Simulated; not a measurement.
(Cl2Ga-mu-NMe2)2 (C₄H₁₂Cl₄Ga₂N₂). Total charge 0; singlet. Geometry r2SCAN-D4/def2-SVP, basis def2-TZVP.

| run | HOMO (eV) | LUMO (eV) |
| --- | --- | --- |
| A | -8.60 | -0.52 |
| B | -9.76 | 0.32 |
| C | -8.40 | -0.68 |
| D | -8.00 | -1.05 |
| E | -7.06 | -1.64 |
| F | -7.36 | -1.36 |

HSE06 is defined as in plane-wave codes, on full-range PBE exchange. Single mean-field runs in def2-TZVP are fitted with def2-universal-jkfit.

Question: The runs used CAM-B3LYP, HSE06, PBE, PBE0, r2SCAN, r2SCAN0. Estimate which is which.

Answer: A r2SCAN0 (25 % exact exchange); B CAM-B3LYP (range-separated); C PBE0 (25 % exact exchange); D HSE06 (range-separated); E PBE (0 % exact exchange); F r2SCAN (0 % exact exchange). Exact exchange lowers occupied and raises empty levels; among semilocal functionals meta-GGAs tend to open the gap a little, and such runs are hard to tell apart. The gap grows from 5.42 eV (PBE) to 10.08 eV (CAM-B3LYP).

Run times: 6 timed runs behind this (inputs of 24 atoms) took 9.5 to 14 s of wall time each (median 13 s), on one NVIDIA H100 GPU, with 2 threads of AMD EPYC 7R13. Of these: r2SCAN-D4/def2-TZVP single point, 12 s. The hosts and some GPUs were shared, so the times are rough. The program was a development build.
